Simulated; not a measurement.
U3+, 89 electrons, occupied as [Rn] 5f3. Calculated with a radial shooting solver on a logarithmic mesh with Libxc functionals: scalar-relativistic Kohn-Sham, PBEsol, spin-polarised, spherical densities, finite nucleus; open shells are filled with parallel spins first (spin-orbit coupling, left out, can overturn this in heavy ions); Fermi nuclear charge, rms radius 5.8571 fm.

Local quantities along the radius. ELF = 1/(1 + alpha^2) is the electron localisation function; alpha = (tau - tau_W)/tau_unif compares the Pauli kinetic energy density with that of the uniform gas (summed over spins); r v_xc is r times the local exchange-correlation potential of spin up (hartree bohr); s = |grad rho|/(2 (3 pi^2)^(1/3) rho^(4/3)) is the reduced gradient; -r V(r) is the screened charge that the Kohn-Sham potential of spin up presents (atomic units). tau is taken from the large components.

r (bohr),ELF,alpha,r v_xc,s,-r V(r)
0.0008595,1.000,0.01981,-0.1363,1.006,91.48
0.001001,1.000,0.02107,-0.1474,0.9331,91.39
0.001165,0.999,0.02262,-0.1603,0.8701,91.28
0.001356,0.999,0.02451,-0.1749,0.8162,91.15
0.001591,0.999,0.02700,-0.1923,0.7686,90.99
0.001853,0.999,0.02998,-0.2108,0.7314,90.82
0.002157,0.999,0.03376,-0.2312,0.7015,90.61
0.002511,0.999,0.03865,-0.2533,0.6784,90.38
0.002923,0.998,0.04506,-0.2772,0.6620,90.11
0.003403,0.997,0.05363,-0.3026,0.6520,89.80
0.003961,0.996,0.06535,-0.3291,0.6483,89.45
0.004611,0.993,0.08176,-0.3563,0.6510,89.04
0.005369,0.989,0.1053,-0.3836,0.6598,88.57
0.00625,0.981,0.1400,-0.4102,0.6745,88.04
0.007276,0.964,0.1924,-0.4353,0.6943,87.43
0.00847,0.931,0.2732,-0.4579,0.7169,86.74
0.00994,0.858,0.4065,-0.4781,0.7383,85.91
0.01157,0.735,0.6000,-0.4938,0.7464,85.02
0.01347,0.570,0.8683,-0.5068,0.7268,84.02
0.01568,0.422,1.171,-0.5197,0.6623,82.89
0.01826,0.343,1.383,-0.5387,0.5498,81.62
0.02125,0.349,1.367,-0.5738,0.4191,80.21
0.02474,0.434,1.142,-0.6305,0.3201,78.65
0.02881,0.567,0.8731,-0.7013,0.2816,76.92
0.03353,0.684,0.6791,-0.7727,0.2976,75.01
0.03904,0.741,0.5912,-0.8331,0.3477,72.89
0.04545,0.726,0.6143,-0.8746,0.4117,70.58
0.05291,0.628,0.7703,-0.8939,0.4649,68.06
0.06159,0.467,1.069,-0.8973,0.4658,65.34
0.07228,0.355,1.348,-0.9108,0.3707,62.24
0.08415,0.391,1.249,-0.9744,0.2469,59.13
0.09796,0.540,0.9222,-1.082,0.2028,55.84
0.114,0.675,0.6937,-1.180,0.2530,52.39
0.1328,0.700,0.6543,-1.230,0.3519,48.79
0.1546,0.582,0.8472,-1.216,0.4457,45.08
0.1799,0.371,1.301,-1.166,0.4355,41.28
0.2095,0.312,1.484,-1.181,0.2647,37.46
0.2439,0.476,1.049,-1.315,0.1532,33.69
0.2839,0.666,0.7077,-1.444,0.2056,29.97
0.3305,0.716,0.6301,-1.499,0.3319,26.42
0.3847,0.626,0.7733,-1.445,0.4740,23.12
0.4479,0.420,1.175,-1.320,0.5541,20.11
0.5256,0.311,1.488,-1.234,0.4455,17.24
0.6119,0.448,1.110,-1.288,0.3163,14.84
0.7123,0.625,0.7739,-1.354,0.3487,12.66
0.8293,0.628,0.7690,-1.358,0.4624,10.71
0.9654,0.500,0.9996,-1.302,0.5601,9.017
1.124,0.387,1.258,-1.240,0.5696,7.605
1.308,0.411,1.196,-1.217,0.5232,6.482
1.523,0.541,0.9215,-1.208,0.5485,5.607
1.773,0.634,0.7591,-1.168,0.6936,4.940
2.064,0.617,0.7882,-1.072,0.9640,4.444
2.403,0.475,1.051,-0.9081,1.412,4.061
2.798,0.245,1.758,-0.6899,2.169,3.742
3.283,0.065,3.803,-0.5157,3.604,3.529
3.822,0.010,9.816,-0.4328,6.255,3.436
4.45,0.001,30.96,-0.3277,11.72,3.328
5.18,0.000,114.8,-0.2061,23.67,3.206
6.03,0.000,477.2,-0.1121,51.70,3.112

On this mesh the ELF has minima near r = 0.018, 0.072, 0.21, 0.53, 1.1 bohr, which separate the shells, and maxima near 0.039 (0.74), 0.13 (0.70), 0.33 (0.72), 0.83 (0.63), 1.8 (0.63).

The calculation behind this took 0.33 s (wall time) on one thread (processor not recorded).
